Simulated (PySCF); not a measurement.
# Zero-point energy and free energy from harmonic frequencies

System: H2BO3, doublet, at the geometry optimised at the base level. Level: HF/6-31G, frequencies (PySCF). Sums are taken with unrounded values, so a last digit can differ.

Electronic energy -250.442516 Eh; harmonic frequencies (cm⁻¹, unscaled): 324, 427, 447, 478, 676, 880, 882, 956, 1463, 1510, 4125, 4131. At 298.15 K and 1 atm the ideal-gas enthalpy is -250.400131 Eh and the entropy 67.99 cal/(mol K). This entropy was computed with a rotational symmetry number of 1; the molecule's twofold axis calls for 2, which would lower the entropy by R ln 2 and raise G by RT ln 2. The values here keep 1.

### Question
Work out the zero-point energy, the thermal part of the enthalpy and the Gibbs energy.

### Answer
The frequencies add up to 16300 cm⁻¹; half of that over 219474.6 cm⁻¹/Eh is 0.03713 Eh = 23.30 kcal/mol (the program: 23.30). H - E - ZPE = 3.30 kcal/mol comes from translation, rotation, pV and thermally filled vibrations (RT = 0.592 kcal/mol). TS = 298.15 × 67.99/1000 = 20.27 kcal/mol = 0.03231 Eh, so G = H - TS = -250.43244 Eh.
